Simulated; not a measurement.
Born–Oppenheimer molecular dynamics of CH$_{6}$ClNOSi (11 atoms, charge 0, multiplicity 1). It starts at the highest image of a converged band. Of that band: Neighbouring images differ by up to 2.3 eV, so the band resolves the path poorly. A vibrational analysis at the climbing image gives one clearly imaginary mode, 1031i cm⁻¹: a first-order saddle point.

Computed with RKS B3LYP-D4/cc-pVDZ.

```
ensemble                      : NVE (velocity Verlet)
time step                     : 0.5 fs
steps asked                   : 200
starting velocities drawn for : 300 K
seed                          : 4596
```

Frames 2.5 fs apart, positions in Å, forces in eV/Å.

Velocities at 65 fs (Å/ps):

```
N -2.31 1.87 -1.10
Si -0.41 0.59 -3.64
C -6.19 -15.71 15.15
O 5.98 19.26 -7.98
Cl -0.18 -2.46 0.36
H 15.09 -3.77 14.34
H -19.82 9.85 -8.70
H -6.17 1.42 27.19
H 0.27 -23.09 -27.89
H 19.92 -49.69 69.90
H 19.44 -8.93 -24.68
```

```xyz
11
Properties=species:S:1:pos:R:3:forces:R:3 time_fs=65 energy_less_start_eV=-1.021 T=1179
N -1.526 0.264 -0.892 -0.82 -1.54 -0.46
Si 0.117 -0.239 -1.079 0.71 0.10 1.03
C 1.112 0.498 0.722 0.48 -2.88 -3.80
O 1.036 -0.699 1.748 0.44 2.63 -3.07
Cl 0.268 1.810 1.359 -1.03 2.12 1.00
H -1.883 1.199 -0.870 0.09 0.73 0.03
H -2.189 -0.341 -1.406 0.21 0.45 0.35
H 0.143 -1.774 -1.026 -0.09 0.59 -0.02
H 0.792 0.180 -2.408 0.00 0.01 0.74
H 1.956 0.903 -0.025 -0.15 -1.24 3.05
H 0.169 -0.887 1.332 0.16 -0.96 1.16
11
Properties=species:S:1:pos:R:3:forces:R:3 time_fs=67.5 energy_less_start_eV=-1.937 T=1964
N -1.534 0.265 -0.896 -0.64 -1.23 -0.42
Si 0.116 -0.238 -1.087 0.66 0.22 0.89
C 1.097 0.452 0.751 -0.38 -2.67 -2.64
O 1.051 -0.646 1.723 0.04 1.48 -2.36
Cl 0.267 1.805 1.360 -0.93 2.13 0.78
H -1.845 1.217 -0.833 0.06 0.57 0.02
H -2.227 -0.300 -1.415 0.35 0.44 0.34
H 0.126 -1.754 -0.959 -0.03 0.34 -0.09
H 0.791 0.122 -2.452 -0.11 0.00 0.93
H 2.008 0.750 0.228 1.02 -0.13 1.26
H 0.221 -0.941 1.307 -0.04 -1.15 1.29
11
Properties=species:S:1:pos:R:3:forces:R:3 time_fs=70 energy_less_start_eV=-2.454 T=2405
N -1.544 0.261 -0.901 0.28 1.16 0.51
Si 0.117 -0.235 -1.093 0.54 0.46 1.29
C 1.081 0.393 0.766 0.32 -0.58 -3.34
O 1.067 -0.589 1.689 -1.30 -2.03 -0.01
Cl 0.264 1.804 1.363 -0.81 1.99 0.46
H -1.802 1.262 -0.796 0.35 -0.91 -0.13
H -2.251 -0.237 -1.407 -0.51 -0.30 -0.39
H 0.106 -1.716 -0.898 0.03 -0.19 -0.10
H 0.785 0.065 -2.444 0.00 0.12 0.62
H 2.116 0.589 0.559 0.84 0.89 -0.22
H 0.273 -1.060 1.359 0.26 -0.61 1.31
11
Properties=species:S:1:pos:R:3:forces:R:3 time_fs=72.5 energy_less_start_eV=-1.656 T=1722
N -1.552 0.261 -0.905 0.57 0.81 0.39
Si 0.120 -0.233 -1.097 0.03 0.23 2.02
C 1.069 0.332 0.763 3.96 3.64 -5.35
O 1.077 -0.540 1.656 -2.85 -8.05 4.51
Cl 0.260 1.807 1.367 -0.87 1.84 0.14
H -1.742 1.263 -0.765 0.03 -0.49 -0.11
H -2.298 -0.187 -1.418 -0.13 -0.14 -0.25
H 0.088 -1.687 -0.843 0.10 -0.53 -0.11
H 0.779 0.015 -2.400 0.33 0.33 -0.10
H 2.260 0.479 0.874 -1.93 1.48 -1.98
H 0.343 -1.210 1.488 0.76 0.89 0.84
11
Properties=species:S:1:pos:R:3:forces:R:3 time_fs=75 energy_less_start_eV=-0.609 T=826
N -1.559 0.264 -0.907 0.28 -0.89 -0.38
Si 0.122 -0.229 -1.095 -0.50 -0.49 2.53
C 1.074 0.289 0.735 4.16 5.69 -5.60
O 1.077 -0.520 1.639 -2.33 -10.52 7.73
Cl 0.254 1.813 1.371 -0.88 1.61 -0.19
H -1.681 1.241 -0.740 -0.39 0.95 0.12
H -2.349 -0.143 -1.442 0.87 0.33 0.33
H 0.076 -1.688 -0.795 0.14 -0.34 -0.25
H 0.793 -0.015 -2.362 0.59 0.46 -0.63
H 2.303 0.455 1.072 -2.03 1.71 -3.33
H 0.451 -1.311 1.663 0.10 1.49 -0.34
11
Properties=species:S:1:pos:R:3:forces:R:3 time_fs=77.5 energy_less_start_eV=-1.106 T=1250
N -1.564 0.265 -0.910 0.95 0.43 0.19
Si 0.123 -0.227 -1.089 -0.45 -1.10 2.09
C 1.100 0.272 0.680 2.68 3.59 -1.88
O 1.070 -0.538 1.650 -0.11 -5.79 5.33
Cl 0.247 1.821 1.375 -0.76 1.22 -0.46
H -1.640 1.261 -0.710 -0.37 0.05 -0.02
H -2.357 -0.084 -1.450 0.41 0.02 -0.06
H 0.073 -1.708 -0.762 0.17 0.10 -0.42
H 0.839 -0.018 -2.356 0.32 0.39 -0.27
H 2.225 0.530 1.076 -1.51 1.11 -3.54
H 0.562 -1.334 1.820 -1.32 -0.01 -0.95
11
Properties=species:S:1:pos:R:3:forces:R:3 time_fs=80 energy_less_start_eV=-1.822 T=1862
N -1.565 0.267 -0.913 1.82 1.82 1.08
Si 0.124 -0.227 -1.079 -0.04 -1.28 1.16
C 1.137 0.272 0.616 -2.85 -0.35 1.09
O 1.061 -0.577 1.680 2.11 -0.10 0.95
Cl 0.238 1.832 1.378 -0.56 0.77 -0.63
H -1.621 1.284 -0.681 -0.28 -0.93 -0.21
H -2.343 -0.024 -1.465 -0.42 -0.39 -0.70
H 0.079 -1.722 -0.754 0.15 0.35 -0.51
H 0.903 0.002 -2.366 -0.20 0.23 0.42
H 2.072 0.671 0.880 1.99 0.86 -1.56
H 0.598 -1.356 1.924 -1.72 -0.98 -1.07
11
Properties=species:S:1:pos:R:3:forces:R:3 time_fs=82.5 energy_less_start_eV=-1.833 T=1872
N -1.559 0.276 -0.911 0.79 0.47 0.18
Si 0.124 -0.229 -1.065 0.14 -1.09 0.46
C 1.162 0.272 0.556 -4.59 -1.66 2.76
O 1.060 -0.618 1.715 2.26 1.05 -0.88
Cl 0.229 1.844 1.380 -0.32 0.25 -0.75
H -1.620 1.263 -0.662 -0.26 0.09 0.05
H -2.343 0.016 -1.513 0.50 -0.12 -0.06
H 0.094 -1.718 -0.776 0.08 0.18 -0.48
H 0.957 0.036 -2.352 -0.51 0.12 0.74
H 2.025 0.866 0.585 2.18 -0.19 -0.14
H 0.541 -1.419 1.959 -0.28 0.91 -1.89
11
Properties=species:S:1:pos:R:3:forces:R:3 time_fs=85 energy_less_start_eV=-1.343 T=1455
N -1.549 0.288 -0.909 0.10 -0.68 -0.57
Si 0.125 -0.234 -1.051 -0.08 -0.66 0.10
C 1.165 0.265 0.509 -1.44 1.17 2.91
O 1.067 -0.655 1.746 2.08 1.56 -1.84
Cl 0.219 1.856 1.381 0.09 -0.34 -0.91
H -1.634 1.247 -0.640 -0.20 0.95 0.32
H -2.316 0.048 -1.566 0.94 0.00 0.40
H 0.114 -1.705 -0.827 -0.01 -0.28 -0.37
H 0.981 0.078 -2.296 -0.47 0.11 0.54
H 2.092 1.038 0.286 -1.28 -3.10 1.21
H 0.463 -1.438 1.886 0.26 1.26 -1.80
11
Properties=species:S:1:pos:R:3:forces:R:3 time_fs=87.5 energy_less_start_eV=-1.138 T=1279
N -1.539 0.297 -0.908 0.54 0.69 0.46
Si 0.125 -0.241 -1.036 -0.58 -0.36 0.16
C 1.160 0.263 0.477 -0.74 1.86 2.94
O 1.083 -0.687 1.771 1.85 2.09 -2.94
Cl 0.209 1.868 1.380 0.51 -0.80 -1.09
H -1.659 1.274 -0.603 0.09 -0.43 -0.08
H -2.241 0.078 -1.602 -0.01 -0.22 -0.29
H 0.134 -1.707 -0.900 -0.08 -0.53 -0.25
H 0.979 0.127 -2.210 -0.11 0.22 -0.08
H 2.098 1.039 0.056 -1.61 -3.15 2.18
H 0.395 -1.387 1.709 0.14 0.65 -1.00
11
Properties=species:S:1:pos:R:3:forces:R:3 time_fs=90 energy_less_start_eV=-1.425 T=1522
N -1.526 0.309 -0.906 0.44 0.81 0.72
Si 0.124 -0.248 -1.022 -1.07 -0.56 0.28
C 1.151 0.269 0.460 -1.34 0.94 3.59
O 1.105 -0.711 1.784 0.17 1.46 -4.51
Cl 0.200 1.878 1.377 0.85 -1.06 -1.26
H -1.679 1.281 -0.569 0.25 -0.84 -0.27
H -2.162 0.096 -1.653 -0.38 -0.16 -0.46
H 0.149 -1.738 -0.987 -0.12 -0.18 -0.14
H 0.971 0.189 -2.129 0.27 0.32 -0.67
H 2.015 0.859 -0.047 -0.14 -1.46 2.15
H 0.343 -1.291 1.475 1.07 0.72 0.58
11
Properties=species:S:1:pos:R:3:forces:R:3 time_fs=92.5 energy_less_start_eV=-1.102 T=1249
N -1.512 0.323 -0.901 -0.31 -1.15 -0.93
Si 0.121 -0.256 -1.006 -1.03 -0.60 -0.31
C 1.133 0.280 0.462 -4.87 -1.31 6.15
O 1.127 -0.729 1.781 -0.98 1.57 -5.64
Cl 0.192 1.887 1.372 1.23 -1.27 -1.43
H -1.686 1.248 -0.548 0.01 0.54 0.15
H -2.101 0.107 -1.724 0.24 0.27 0.66
H 0.157 -1.778 -1.083 -0.13 0.42 0.02
H 0.976 0.269 -2.084 0.19 0.16 -0.54
H 1.945 0.602 -0.038 4.40 1.51 -0.29
H 0.351 -1.157 1.277 1.25 -0.13 2.15
```

Of the whole run (100 fs, mean temperature of the second half 1436 K): The conserved energy stayed within 0.62 meV per atom of its start (net change -0.15 meV per atom), so the integration is sound. The kinetic energy rose, since the run started high on the potential surface and went downhill. A run of 0.1 ps of so small a system gives no equilibrium averages. The orbitals stay closed-shell, which can raise the energy where a bond breaks towards radicals; this wasn't checked here.

Run time: 5.9 min on 2 threads of Intel(R) Xeon(R) 6975P-C (Granite Rapids), on a shared host, peak memory 0.27 GiB.
